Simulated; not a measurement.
A nudged elastic band was laid between two geometries of Al$_{2}$H$_{8}$N$_{2}$O (13 atoms, charge 0, multiplicity 1).

Level of theory: RKS B3LYP-D4/def2-SVP.

```json
{"movable images": "7", "climbing image": "yes", "spring": "5.0 eV/Å²", "optimiser": "quadratic models (default)", "start path": "through a guess of the saddle point", "force threshold": "0.05 eV/Å", "iteration limit": "60", "end points": "relaxed"}
```

Image 0:

```xyz
13
Properties=species:S:1:pos:R:3
Al -0.019 0.537 0.540
N -0.070 -0.696 1.834
H -0.820 -0.856 2.499
H 0.698 -1.330 2.033
H 1.327 0.707 -0.279
N -1.604 0.531 -0.642
H -2.198 -0.290 -0.505
H -1.359 0.543 -1.635
O -0.769 2.164 1.097
Al -2.321 2.217 0.052
H -3.612 1.972 0.947
H -2.257 3.379 -1.029
H -0.452 2.759 1.784
```

Image 8:

```xyz
13
Properties=species:S:1:pos:R:3
Al -0.453 0.579 -0.013
N -0.103 0.080 1.965
H -0.518 -0.845 2.104
H 0.884 0.031 2.227
H 1.033 0.776 -0.561
N -1.333 -0.905 -0.566
H -0.943 -1.510 -1.284
H -2.347 -0.952 -0.631
O -1.415 1.996 0.315
Al -2.289 3.435 0.204
H -2.698 4.041 -1.204
H -2.705 4.166 1.553
H -0.569 0.746 2.585
```

Question: What changes between the two ends?

Answer: Bonds broken: N6–Al10, O9–H13. Bonds formed: N2–H13.

Question: What energy profile does the band end with?

Answer: The forces met the threshold. The highest image is number 2 of 0 to 8, 21.4 kcal/mol above the first end and 2.8 kcal/mol above the last; the last end lies 18.6 kcal/mol above the first. The profile has 2 maxima (images 2, 7) with wells between them (image 6): this band takes more than one step, which may be the mechanism or a detour left from its start path. A vibrational analysis at the climbing image gives one clearly imaginary mode, 1323i cm⁻¹: a first-order saddle point. The orbitals stay closed-shell, which can raise the energy where a bond breaks towards radicals; this wasn't checked here.

```tsv
image	path coordinate (Å)	energy (kcal/mol)	N6–Al10 (Å)	O9–H13 (Å)	N2–H13 (Å)
0	0.00	0.0	1.96	0.96	3.48
1	1.15	4.0	1.98	0.97	2.57
2	2.31	21.4	2.06	1.27	1.30
3	4.80	21.2	3.61	2.56	1.02
4	7.28	19.3	4.55	2.72	1.02
5	9.77	18.7	4.50	2.75	1.02
6	12.26	18.7	4.50	2.72	1.02
7	14.74	19.4	4.50	2.75	1.02
8	17.23	18.6	4.51	2.73	1.02
```

Question: What is the geometry of the highest image?

Answer: 
```xyz
13
Properties=species:S:1:pos:R:3
Al 0.060 0.652 0.207
N -0.223 -0.089 1.976
H -1.033 -0.667 2.205
H 0.553 -0.389 2.566
H 1.444 0.454 -0.516
N -1.582 0.548 -0.807
H -2.195 -0.258 -0.664
H -1.502 0.660 -1.821
O -0.579 2.107 1.081
Al -2.176 2.234 0.219
H -3.411 1.781 1.127
H -2.296 3.421 -0.831
H -0.515 1.182 1.955
```

The run took 7.2 min on 4 threads of AMD EPYC 7R43 64-Core Processor (Zen 3), with other jobs on the host, peak memory 0.32 GiB.
